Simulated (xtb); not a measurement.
xtb input (GFN1-xTB):

```bash
xtb mol.xyz --gfn 1 --sp --chrg -1 --uhf 0
```
mol.xyz:
```
4

Si    -0.31122260    -0.21252892     0.78933338
F     -1.46858888    -1.00061632    -0.09876316
Cl    -0.44040154     1.75730751    -0.29804621
Cl     1.47419074    -1.05254565    -0.29970667
```

Output:

```
           -------------------------------------------------
          |                Calculation Setup                |
           -------------------------------------------------

           -------------------------------------------------
          |                 G F N 1 - x T B                 |
           -------------------------------------------------

        Reference                      10.1021/acs.jctc.7b00118
      * Hamiltonian:
        H0-scaling (s, p, d)           1.850000    2.250000    2.000000
        zeta-weighting                 0.000000
      * Dispersion:
        s8                             2.400000
        a1                             0.630000
        a2                             5.000000
        s9                             0.000000
      * Repulsion:
        kExp                           1.500000
        rExp                           1.000000
      * Coulomb:
        alpha                          2.000000
        third order                    atomic
        anisotropic                    false
      * Halogen bond correction:
        rad-scale                      1.300000
        damping                        0.440000

          ...................................................
          :                      SETUP                      :
          :.................................................:
          :  # basis functions                  34          :
          :  # atomic orbitals                  31          :
          :  # shells                           11          :
          :  # electrons                        26          :
          :  # halogen bonds                     0          :
          :  max. iterations                   250          :
          :  Hamiltonian                  GFN1-xTB          :
          :  restarted?                      false          :
          :  GBSA solvation                  false          :
          :  PC potential                    false          :
          :  electronic temp.          300.0000000     K    :
          :  accuracy                    1.0000000          :
          :  -> integral cutoff          0.2500000E+02      :
          :  -> integral neglect         0.1000000E-07      :
          :  -> SCF convergence          0.1000000E-05 Eh   :
          :  -> wf. convergence          0.2000000E-04 e    :
          :  Broyden damping             0.4000000          :
          :  net charge                         -1          :
          :  unpaired electrons                  0          :
          ...................................................

 iter      E             dE          RMSdq      gap      omega  full diag
   1    -15.8745164 -0.158745E+02  0.569E+00    4.72       0.0  T
   2    -15.9030151 -0.284987E-01  0.331E+00    4.67       1.0  T
   3    -15.9030550 -0.399268E-04  0.108E+00    4.64       1.0  T
   4    -15.9030537  0.135345E-05  0.988E-02    4.63       1.0  T
   5    -15.9030675 -0.138083E-04  0.352E-02    4.63       1.4  T
   6    -15.9030674  0.632240E-07  0.746E-03    4.63       6.7  T
   7    -15.9030676 -0.210643E-06  0.561E-04    4.63      89.1  T
   8    -15.9030676 -0.343949E-09  0.110E-04    4.63     456.1  T
   9    -15.9030676 -0.444977E-10  0.316E-05    4.63    1579.9  T

   *** convergence criteria satisfied after 9 iterations ***

         #    Occupation            Energy/Eh            Energy/eV
      -------------------------------------------------------------
         1        2.0000           -0.6839332             -18.6108
       ...           ...                  ...                  ...
         7        2.0000           -0.3163235              -8.6076
         8        2.0000           -0.2965137              -8.0685
         9        2.0000           -0.2944124              -8.0114
        10        2.0000           -0.2833333              -7.7099
        11        2.0000           -0.2809683              -7.6455
        12        2.0000           -0.2753600              -7.4929
        13        2.0000           -0.1728577              -4.7037 (HOMO)
        14                         -0.0025954              -0.0706 (LUMO)
        15                          0.0066404               0.1807
        16                          0.0951122               2.5881
        17                          0.1713726               4.6633
        18                          0.1771035               4.8192
       ...                                ...                  ...
        31                          0.8311330              22.6163
      -------------------------------------------------------------
                  HL-Gap            0.1702623 Eh            4.6331 eV
             Fermi-level           -0.0877266 Eh           -2.3872 eV

 SCC (total)                   0 d,  0 h,  0 min,  0.010 sec
 SCC setup                      ...        0 min,  0.000 sec (  1.074%)
 Dispersion                     ...        0 min,  0.000 sec (  0.365%)
 classical contributions        ...        0 min,  0.000 sec (  0.259%)
 integral evaluation            ...        0 min,  0.003 sec ( 25.960%)
 iterations                     ...        0 min,  0.003 sec ( 28.877%)
 molecular gradient             ...        0 min,  0.004 sec ( 41.318%)
 printout                       ...        0 min,  0.000 sec (  1.936%)

         :::::::::::::::::::::::::::::::::::::::::::::::::::::
         ::                     SUMMARY                     ::
         :::::::::::::::::::::::::::::::::::::::::::::::::::::
         :: total energy             -15.892080356922 Eh    ::
         :: gradient norm              0.017369749803 Eh/a0 ::
         :: HOMO-LUMO gap              4.633072219828 eV    ::
         ::.................................................::
         :: SCC energy               -15.903067617942 Eh    ::
         :: -> electrostatic           0.126646940445 Eh    ::
         :: repulsion energy           0.012541194673 Eh    ::
         :: dispersion energy         -0.001553933653 Eh    ::
         :: halogen bond corr.         0.000000000000 Eh    ::
         :: add. restraining           0.000000000000 Eh    ::
         :: total charge              -1.000000000000 e     ::
         :::::::::::::::::::::::::::::::::::::::::::::::::::::

           -------------------------------------------------
          |                Property Printout                |
           -------------------------------------------------

    * Orbital Energies and Occupations

         #    Occupation            Energy/Eh            Energy/eV
      -------------------------------------------------------------
         1        2.0000           -0.6839332             -18.6108
         2        2.0000           -0.6816221             -18.5479
         3        2.0000           -0.6086703             -16.5628
         4        2.0000           -0.3630271              -9.8785
         5        2.0000           -0.3286357              -8.9426
         6        2.0000           -0.3262390              -8.8774
         7        2.0000           -0.3163235              -8.6076
         8        2.0000           -0.2965137              -8.0685
         9        2.0000           -0.2944124              -8.0114
        10        2.0000           -0.2833333              -7.7099
        11        2.0000           -0.2809683              -7.6455
        12        2.0000           -0.2753600              -7.4929
        13        2.0000           -0.1728577              -4.7037 (HOMO)
        14                         -0.0025954              -0.0706 (LUMO)
        15                          0.0066404               0.1807
        16                          0.0951122               2.5881
        17                          0.1713726               4.6633
Note: The following floating-point exceptions are signalling: IEEE_DENORMAL
normal termination of xtb
        18                          0.1771035               4.8192
        19                          0.1808456               4.9211
        20                          0.1824827               4.9656
        21                          0.1827057               4.9717
        22                          0.1842323               5.0132
        23                          0.1857649               5.0549
        24                          0.1963683               5.3435
       ...                                ...                  ...
        31                          0.8311330              22.6163
      -------------------------------------------------------------
                  HL-Gap            0.1702623 Eh            4.6331 eV
             Fermi-level           -0.0877266 Eh           -2.3872 eV

  Mulliken/CM5 charges         n(s)   n(p)   n(d)
     1Si    0.23450  0.16256   1.609  1.482  0.675
     2F    -0.31509 -0.29668   1.791  5.524  0.000
     3Cl   -0.45971 -0.43294   1.930  5.527  0.002
     4Cl   -0.45971 -0.43294   1.930  5.527  0.002

Wiberg/Mayer (AO) data.
largest (>0.10) Wiberg bond orders for each atom

 ---------------------------------------------------------------------------
     #   Z sym  total        # sym  WBO       # sym  WBO       # sym  WBO
 ---------------------------------------------------------------------------
     1  14 Si   3.014 --     2 F    1.162     4 Cl   0.926     3 Cl   0.926
     2   9 F    1.188 --     1 Si   1.162
     3  17 Cl   0.948 --     1 Si   0.926
     4  17 Cl   0.948 --     1 Si   0.926
 ---------------------------------------------------------------------------

Topologies differ in total number of bonds
Writing topology from bond orders to xtbtopo.mol

 dipole moment from electron density (au)
     X       Y       Z
  -0.2674  -0.1823   0.2610  total (Debye):    1.057

           -------------------------------------------------
          | TOTAL ENERGY              -15.892080356922 Eh   |
          | GRADIENT NORM               0.017369749803 Eh/α |
          | HOMO-LUMO GAP               4.633072219828 eV   |
           -------------------------------------------------

------------------------------------------------------------------------
------------------------------------------------------------------------
 total:
 SCF:
```
